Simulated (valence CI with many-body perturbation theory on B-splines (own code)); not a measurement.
**Hyperfine factors and g values of Fl¹⁰⁸⁺**

Calculated by relativistic CI+MBPT: four valence electrons over a frozen Dirac-Fock core [He], a basis of 11 s, 11 p, 10 d, 8 f, 5 g, 2 h functions for each j, with the one-electron correlation potential Σ1, the two-electron term Σ2, the three-electron term Σ3, Breit, model QED; selected CI, second order for the rest, scaled by the run's own slope (own B-spline code, finite nucleus).

No measured spectrum was set against this ion. As an estimate, large intervals hold to a few tenths of a per cent, small ones and those within an open d or f shell to about a per cent. Among the levels kept, up to 1900 cm⁻¹ of a level comes from second order outside the variational space, and about a tenth of that is noise between levels of different J, which matters for small intervals. The start configuration was taken from a lighter ion of the sequence.

A/g_I is the dipole constant over the nuclear g factor μ/I (μ in nuclear magnetons, uniformly magnetised nucleus), B/Q the quadrupole constant per barn. Both hold the static response of the core; the bare values leave it out. Large factors of s and p1/2 electrons are usually good to 5 to 10 %; those of open d and f shells near neutrality can be off by tens of per cent, and small factors of p3/2, d and f electrons come from cancelling terms and can be off by a factor of two or in sign, in half-filled shells by more. B is blank for J = 1/2, where it vanishes, and for nearly pure S terms. Energies count from the lowest level. Levels with J = 0 are left out.

Levels are named by their leading jj configuration (3d3/2^4 stands for four electrons in 3d with j = 3/2), which in mixed levels can hold well under half, so a name can repeat and another be missing. Letters in brackets count levels of one name in rising energy.

```csv
Level,E (× 10³ cm⁻¹),g,A/g_I (MHz),A/g_I bare,B/Q (MHz/b),B/Q bare
(2s^2 2p1/2 2p3/2) J=1,100210,1.425,-2.78e+07,-2.77e+07,3990000,3990000
(2s^2 2p1/2 2p3/2) J=2,100270,1.063,3.50e+07,3.50e+07,7850000,7860000
(2s 2p1/2^2 2p3/2) J=2,104430,1.403,7.73e+07,7.66e+07,7880000,7890000
(2s 2p1/2^2 2p3/2) J=1,105810,1.086,-7.03e+07,-6.94e+07,4180000,4180000
(2s^2 2p3/2^2) J=2,201680,1.242,3610000,3670000,147000,147000
(2s 2p1/2 2p3/2^2) J=2 [a],204570,1.498,4.79e+07,4.74e+07,469000,470000
(2s 2p1/2 2p3/2^2) J=3,204830,1.225,7.40e+07,7.36e+07,-17500,-17500
(2s 2p1/2 2p3/2^2) J=2 [b],206450,0.979,-5630000,-5190000,-329000,-329000
(2s 2p1/2 2p3/2^2) J=1 [a],206490,1.253,-4.34e+07,-4.29e+07,-4110000,-4110000
(2s 2p1/2 2p3/2^2) J=1 [b],206510,1.206,1.56e+08,1.55e+08,3710000,3720000
(2p1/2^2 2p3/2^2) J=2,210960,1.245,3400000,3580000,144000,144000
(2s^2 2p1/2 3s) J=1,260040,1.230,1.08e+08,1.08e+08,-35800,-35800
(2s^2 2p1/2 3p1/2) J=1,261090,0.561,8.50e+07,8.49e+07,-8270,-8280
(2s 2p1/2^2 3s) J=1,264020,1.907,1.93e+08,1.91e+08,5850,5850
(2s 2p1/2^2 3p1/2) J=1,265290,1.239,1.70e+08,1.68e+08,-9250,-9260
(2s^2 2p1/2 3p3/2) J=2,291120,1.100,3.33e+07,3.33e+07,2690000,2700000
(2s^2 2p1/2 3p3/2) J=1,291150,1.488,-3.10e+07,-3.09e+07,1360000,1360000
(2s^2 2p1/2 3d3/2) J=2,292020,0.698,3.30e+07,3.29e+07,524000,526000
(2s^2 2p1/2 3d3/2) J=1,292220,0.821,-3.17e+07,-3.17e+07,265000,266000
(2s 2p1/2^2 3p3/2) J=2,295130,1.438,7.56e+07,7.49e+07,2690000,2690000
(2s 2p1/2^2 3p3/2) J=1,295280,1.148,-7.34e+07,-7.27e+07,1370000,1370000
(2s 2p1/2^2 3d3/2) J=2,296050,1.040,7.54e+07,7.47e+07,503000,505000
(2s 2p1/2^2 3d3/2) J=1,296060,0.481,-7.42e+07,-7.35e+07,254000,255000
(2s^2 2p1/2 3d5/2) J=3,297990,1.056,2.18e+07,2.18e+07,459000,461000
(2s^2 2p1/2 3d5/2) J=2,297990,1.272,-2.12e+07,-2.12e+07,387000,389000
(2s 2p1/2^2 3d5/2) J=3,301880,1.282,5.02e+07,4.97e+07,454000,456000
(2s 2p1/2^2 3d5/2) J=2,302080,1.043,-4.97e+07,-4.92e+07,364000,366000
(2s 2p3/2^3) J=2,307170,1.392,7.81e+07,7.75e+07,-8100000,-8110000
(2s 2p3/2^3) J=1,308560,1.093,-7.11e+07,-7.02e+07,-3830000,-3830000
(2p1/2 2p3/2^3) J=1,312030,1.425,-2.83e+07,-2.80e+07,-4000000,-4010000
(2p1/2 2p3/2^3) J=2,312080,1.060,3.52e+07,3.52e+07,-8150000,-8160000
```

The run behind this took 1.7 min on one thread of Arm Neoverse V2. The host was shared with other jobs, which can slow a run.
